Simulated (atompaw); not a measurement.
PBE PAW (atompaw) dataset for Ra (Z = 88), scalar-relativistic all-electron reference.

- Element: Ra (Z = 88)
- Generator: atompaw 4.2.0.5
- Type: PAW
- Functional: PBE
- Relativity: scalar-relativistic
- Frozen core: [Xe] 4f14 5d10
- Valence charge: 10
- Reference configuration: 6s2 6p6 6d0 7s2 7p0
- Partial waves: 6s (bound): rc 2.85 bohr; 7s (bound): rc 3.00 bohr; 6p (bound): rc 2.65 bohr; 7p (bound, empty): rc 3.00 bohr; 6d (bound, empty): rc 3.00 bohr; 6d channel at 0.25 Ry: rc 3.00 bohr
- Local potential: bessel scheme, radius 2.75 bohr
- Core correction: smooth core density matched at 2.35 bohr
- Augmentation charge: gaussian compensation charge, radius 2.40 bohr; PAW radius 3.00 bohr; waves and projectors: custom polynom2 7 10 vanderbiltortho

All-electron outer shells of the reference configuration (PBE, scalar-relativistic, ld1.x):

```csv
shell,level (eV),outermost node (bohr),outermost maximum (bohr)
5p,-159.62,0.43,0.77
5d,-69.20,0.46,0.88
6s,-34.97,0.86,1.53
6p,-16.58,0.98,1.84
7s,-3.28,2.00,4.10
6d,-1.31,1.22,3.03
7p,-1.01,2.56,5.74
```

Task: Estimate the cutoffs (Ry, on a coarse ladder) from which the occupation-weighted sum of valence levels, in a spherical-Bessel basis at the reference potential, stays within 10 and 1 mRy of its value at 400 Ry.

Result: 25 Ry and 55 Ry.

Task: What does a ghost test show?

Result: No extra level below or beside the all-electron valence levels (s, p, d, f tested). The logarithmic derivative shows an extra or strongly shifted pseudo pole above the reference energy (s near 1.61 Ry, p near 0.53 Ry).

Task: Is the overlap operator S = 1 + Σ q|β⟩⟨β| positive definite (Bessel basis up to 400 Ry)?

Result: Yes: its lowest eigenvalue is 0.54 (p channel).

Task: Which valence shell sets the plane-wave cutoff?

Result: 6p: its level needs 30 Ry to come within 1 mRy, against 18 Ry for 6s.

Time and hardware: the atompaw run behind this took 9.8 s on one thread (processor not recorded).
